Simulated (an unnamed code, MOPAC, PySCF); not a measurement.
Si29H35-OH, neutral singlet in the gas phase. 

Z-matrix (Å, degrees):
```
Si
Si 1 2.3489
Si 1 2.3509 2 108.71
Si 1 2.3514 2 109.29 3 119.75
Si 1 2.3514 2 109.45 3 -119.96
Si 2 2.3579 1 110.08 3 60.89
H 6 1.5112 2 108.84 1 179.27
Si 4 2.3581 1 109.39 2 -59.15
H 8 1.5118 4 108.87 1 179.61
Si 4 2.3583 1 109.26 2 -179.39
H 10 1.5116 4 108.93 1 179.87
Si 8 2.3585 9 109.82 4 -123.47
H 12 1.5036 8 112.60 9 50.79
H 12 1.5107 13 107.99 8 118.36
Si 3 2.3586 1 109.12 2 179.97
H 15 1.5116 3 109.02 1 179.74
Si 4 2.3587 1 109.55 2 60.70
H 17 1.5116 4 108.85 1 179.50
Si 5 2.3587 1 109.11 2 179.97
H 19 1.5117 5 109.00 1 179.88
Si 2 2.3588 1 109.39 3 -179.56
H 21 1.5147 2 108.65 1 179.51
Si 3 2.3588 1 109.35 2 59.90
H 23 1.5117 3 108.69 1 179.58
Si 5 2.3590 1 109.54 2 59.97
H 25 1.5117 5 108.67 1 179.51
Si 3 2.3591 1 109.52 2 -59.99
H 27 1.5117 3 108.65 1 -179.92
Si 21 2.3592 22 109.77 2 -123.53
H 29 1.5035 21 112.54 22 49.83
H 29 1.5108 30 107.94 21 118.37
Si 5 2.3593 1 109.34 2 -59.92
H 32 1.5117 5 108.84 1 179.71
Si 6 2.3594 7 109.97 2 -123.05
H 34 1.5035 6 112.60 7 49.47
H 34 1.5109 35 107.94 6 118.43
Si 6 2.3596 7 109.94 2 124.37
H 37 1.5040 6 112.75 7 -49.43
H 37 1.5110 38 107.81 30 -177.67
Si 17 2.3596 18 109.70 4 -123.44
H 40 1.5040 17 112.62 18 49.46
H 40 1.5109 41 107.81 17 118.35
Si 27 2.3597 28 109.75 3 -123.40
H 43 1.5038 27 112.61 28 49.80
H 43 1.5109 44 107.88 27 118.21
Si 32 2.3598 33 109.70 5 -123.51
H 46 1.5037 32 112.49 33 50.08
H 46 1.5109 47 107.90 32 118.22
Si 10 2.3601 11 109.81 4 123.97
H 49 1.5037 10 112.59 11 -49.60
H 49 1.5109 50 107.87 13 -179.23
Si 10 2.3602 11 109.74 4 -123.43
H 52 1.5039 10 112.53 11 49.84
H 52 1.5109 53 107.86 47 -178.34
Si 19 2.3604 20 109.70 5 -123.45
H 55 1.5038 19 112.49 20 49.79
H 55 1.5109 56 107.86 44 -178.72
Si 8 2.3633 9 109.68 4 124.18
H 58 1.5054 8 112.15 9 -49.98
H 58 1.5114 59 107.41 41 -177.06
Si 23 2.3633 24 109.00 3 -123.68
H 61 1.5034 23 112.25 24 49.87
H 61 1.5105 62 108.16 35 -178.10
Si 61 2.3558 62 112.78 35 -59.17
O 64 1.7011 61 107.44 62 -48.05
H 65 0.9749 64 113.57 61 178.71
```
Charge 0, multiplicity 1.

All levels are single points at this geometry (PBE-D3(BJ)/def2-SVP); Pople sets use spherical d functions. Orbital energies aren't observables, and empty levels follow the basis.

```
level                                HOMO (eV)  LUMO (eV)  gap (eV)  dipole (D)  vertical IE, Delta-SCF (eV)
-----------------------------------  ---------  ---------  --------  ----------  ---------------------------
B3LYP-D3(BJ)/def2-SVP in unnamed         -6.83      -1.83      5.00        0.87                         7.87
CAM-B3LYP-D3(BJ)/def2-SVP in unnamed     -8.11      -0.71      7.40        0.93                            –
PBE-D3(BJ)/def2-SVP in unnamed           -6.02      -2.47      3.55        0.80                         7.45
HF/STO-3G in PySCF                       -6.19       7.73     13.92        1.16                            –
AM1 in MOPAC                             -9.54      -1.85      7.69        0.87                            –
PM3 in MOPAC                             -8.29      -2.77      5.52        0.61                            –
PM6 in MOPAC                             -8.37      -2.56      5.81        0.72                            –
PM7 in MOPAC                             -9.33      -0.71      8.62        1.31                            –
```

The unnamed code is a quantum-chemistry and plane-wave program.
